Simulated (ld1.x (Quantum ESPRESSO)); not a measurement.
**Building the RRKJ potential for radium (PBE, scalar-relativistic).**

- Element: radium (Ra)
- Generator: ld1.x (Quantum ESPRESSO) 7.5
- Type: norm-conserving RRKJ (Kleinman–Bylander form)
- Functional: PBE
- Relativity: scalar-relativistic
- Frozen core: [Rn]
- Valence charge: 2
- Reference configuration: 6d0 7s1 7p0 (charge +1)
- Partial waves: 7s (bound): rc 3.45 bohr; 7p (bound, empty): rc 4.10 bohr; 5f channel at 0.15 Ry: rc 3.30 bohr; 6d (bound, empty): rc 3.00 bohr
- Local potential: the d channel
- Core correction: Bessel-smoothed model core inside 2.50 bohr
- rho0: 0.02

All-electron outer shells of the reference configuration (PBE, scalar-relativistic, ld1.x):

```tsv
shell	level (eV)	outermost node (bohr)	outermost maximum (bohr)
6p	-22.20	0.98	1.84
7s	-7.71	1.98	3.80
6d	-6.12	1.22	2.82
7p	-4.66	2.51	5.07
```

(1) Is a potential produced?

## Answers

(1) No. ld1.x (Quantum ESPRESSO) 7.5 stopped with "compute_chi: n is too large": the Bessel-function wave could not be built (negative determinant in compute_phi), and the routine for χ then failed on it.

The run behind this lasted 0.13 s of wall time on one thread (processor not recorded).
